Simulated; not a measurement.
`[GeH3][CH]1BOB1` → `B1CBO1` + `[GeH2]` at 400 K and 1 bar (germylene formation by 1,1-elimination).

Gas-phase electronic energies from the program, PBE0-D4/def2-TZVP geometries. CCSD(T)/CBS is the MP2 limit (def2-TZVPP, def2-QZVPP) plus CCSD(T) − MP2 in def2-TZVPP, frozen cores. For Ge outer-core shells are correlated without core-valence functions, which leaves a few kJ/mol of doubt a bond. Scalar relativity is left out up to krypton.

```tsv
species	CCSD(T)/CBS energy (Eh)	H − E (kJ/mol)	S (J/(mol·K))
`[GeH3][CH]1BOB1`	-2242.59154	216.1	373.1
`B1CBO1`	-165.27505	167.3	291.7
`[GeH2]`	-2077.24753	42.4	231.0
```

H − E and S are ideal-gas, rigid-rotor, harmonic terms from PBE0-D4/def2-TZVP. 1 Eh = 2625.50 kJ/mol, R = 8.31446 J/(mol·K).

By hand: ΔE, ΔH, ΔS and ΔG.

ΔE = (-165.27505) + (-2077.24753) − (-2242.59154) = 0.06896 Eh = 181.1 kJ/mol. Δ(H − E) = 167.3 + 42.4 − 216.1 = -6.4, so ΔH = 174.7 kJ/mol. ΔS = 291.7 + 231.0 − 373.1 = 149.6 J/(mol·K). ΔG = 174.7 − 400 × (149.6)/1000 = 114.9 kJ/mol.

By hand: the equilibrium constant, and the temperature at which ΔG would vanish if ΔH and ΔS stayed fixed.

log₁₀ K = −ΔG/(RT ln 10) = -15.0. ΔG = 0 at ΔH/ΔS = 1168 K.

The number of gas molecules changes by +1, which sets the sign of ΔS. A doubt of 5 kJ/mol in ΔE shifts log₁₀ K by 0.7 here. These are equilibria of isolated gas molecules and say nothing of rates. Largest T1 diagnostic: 0.014 (customary marks: 0.02 for closed shells, 0.045 for open ones).

Wall-clock times of runs on species here (3 to 11 atoms): PBE0-D4/def2-TZVPP single point (3 runs), 0.55 to 2.2 s each; CCSD(T)/def2-TZVPP single point (3 runs), 1.2 to 54 s each; MP2/def2-QZVPP single point (2 runs), 14 to 16 s each; PBE0-D4/def2-TZVP vibrational analysis (3 runs), 3 to 98 s each. They ran on 2 to 4 threads of Arm Neoverse V1 or Intel Xeon 6975P-C (where recorded). Some hosts were shared, and the program was a development build.
